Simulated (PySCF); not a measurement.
**29Si chemical shifts**

[PySCF: shielding tensors at PBE0/pcSseg-1 (GIAO); geometry from GFN2-xTB; isolated molecule; equivalent nuclei averaged; single conformer; no relativistic terms]

Shieldings were converted by a linear fit to measured shifts: 29Si (scatter 8.9 ppm rms, 25.8 ppm with the 6 outliers that the fit left out vs TMS, solution or neat liquid). Occasional misses reach two or three times the rms, and more in compound classes unlike the fitted ones.

(1) Give the 29Si shifts of `C[SiH](C)[SiH2]N`, `CN[SiH2]C[SiH3]`, `FC(F)(F)[C@@H]1CCCN1[SiH3]`.

(2) Order these by 29Si shift, lowest first.
A. C=CCC(=O)/C(Cl)=C\[SiH2]C
B. C=CN([SiH3])[C@H](C)C(F)(F)F
C. COC1=C([SiH2]Cl)C1

## Answers

(1) 
| compound | environment | δ (ppm) |
| --- | --- | --- |
| [CH3:1][SiH:2]([CH3:3])[SiH2:4][NH2:5] | Si2: silicon bonded to 2 C, Si, H | -48.3 |
| [CH3:1][SiH:2]([CH3:3])[SiH2:4][NH2:5] | Si4: silicon bonded to N, Si, 2 H | -50.1 |
| [CH3:1][NH:2][SiH2:3][CH2:4][SiH3:5] | Si3: silicon bonded to C, N, 2 H | -33.7 |
| [CH3:1][NH:2][SiH2:3][CH2:4][SiH3:5] | Si5: silicon bonded to C, 3 H | -69.1 |
| FC(F)(F)[C@@H]1CCCN1[SiH3] | silicon bonded to N, 3 H | -52.5 |

(2) A (-53.7 ppm, silicon bonded to 2 C, 2 H), B (-45.3 ppm, silicon bonded to N, 3 H), C (-34.8 ppm, silicon bonded to C, Cl, 2 H).

Cost: 6 timed runs behind this (PBE0/pcSseg-1 NMR shielding; inputs of 14 to 21 atoms) needed 24 s to 1.9 min of wall time each (median 35 s), on one thread of various Arm Neoverse and Intel Xeon processors. The hosts were shared, so the times are rough.
